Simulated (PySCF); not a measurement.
**SMILES B[Si@H]1C[C@@H]1CF, C₃H₈BFSi**

Molfile (atoms numbered from 1):
```
C3H8BFSi
     RDKit          3D

 14 14  0  0  0  0  0  0  0  0999 V2000
    2.4970    0.5035    1.0024 B   0  0  0  0  0  0  0  0  0  0  0  0
    1.1117   -0.3937    0.0574 Si  0  0  1  0  0  4  0  0  0  0  0  0
   -0.5507   -0.7713    0.9394 C   0  0  0  0  0  0  0  0  0  0  0  0
   -0.6526    0.3906    0.0008 C   0  0  2  0  0  0  0  0  0  0  0  0
   -1.4903    0.2344   -1.2285 C   0  0  0  0  0  0  0  0  0  0  0  0
   -2.8334    0.4089   -0.9351 F   0  0  0  0  0  0  0  0  0  0  0  0
    3.6206    0.3355    0.7197 H   0  0  0  0  0  0  0  0  0  0  0  0
    2.2674    1.2299    1.8911 H   0  0  0  0  0  0  0  0  0  0  0  0
    1.1989   -1.2969   -1.0989 H   0  0  0  0  0  0  0  0  0  0  0  0
   -0.6464   -0.5551    1.9926 H   0  0  0  0  0  0  0  0  0  0  0  0
   -1.0881   -1.6634    0.6541 H   0  0  0  0  0  0  0  0  0  0  0  0
   -0.7808    1.3601    0.4664 H   0  0  0  0  0  0  0  0  0  0  0  0
   -1.2530    0.9863   -1.9893 H   0  0  0  0  0  0  0  0  0  0  0  0
   -1.4010   -0.7692   -1.6542 H   0  0  0  0  0  0  0  0  0  0  0  0
  1  2  1  0
  2  3  1  0
  3  4  1  0
  4  5  1  0
  5  6  1  0
  4  2  1  0
  1  7  1  0
  1  8  1  0
  2  9  1  6
  3 10  1  0
  3 11  1  0
  4 12  1  1
  5 13  1  0
  5 14  1  0
M  END
```

Method used: TDDFT B3LYP/def2-SVPD circular dichroism and optical rotation, one conformer, gas phase in PySCF 2.14.0. Geometry: GFN2-xTB.

The molecule is flexible and this is one conformer; a measurement averages over conformers.

(1) Draw the ECD and absorption spectra from the lowest 8 states, each a Gaussian of half-width 0.25 eV at 1/e height.

Results:

(1) 
```tsv
E (eV)	λ (nm)	Δε (L mol⁻¹ cm⁻¹)	ε (L mol⁻¹ cm⁻¹)
3.45	359	+0.11	294
3.60	344	+0.85	2260
3.75	331	+3.18	8450
3.90	318	+5.80	15400
4.05	306	+5.17	13700
4.20	295	+2.36	6000
4.35	285	+0.81	1480
4.50	276	+0.41	411
4.65	267	-0.10	183
4.80	258	-1.16	102
4.95	251	-2.20	109
5.10	243	-1.93	91
5.25	236	-0.69	40
5.40	230	+0.72	21.5
5.55	223	+2.31	78
5.70	218	+1.63	232
5.85	212	-2.37	367
6.00	207	-4.51	350
6.15	202	-3.02	463
6.30	197	+0.17	1240
```
Δε uses R in velocity form, ε uses f in length form. Only the states computed contribute, so the short-wavelength end is incomplete.

The PySCF run behind this (14 atoms in its input) took 45 s (wall time) on one thread of Arm Neoverse V1, with a peak memory of 0.82 GiB. The host was shared with other jobs, which can slow a run.
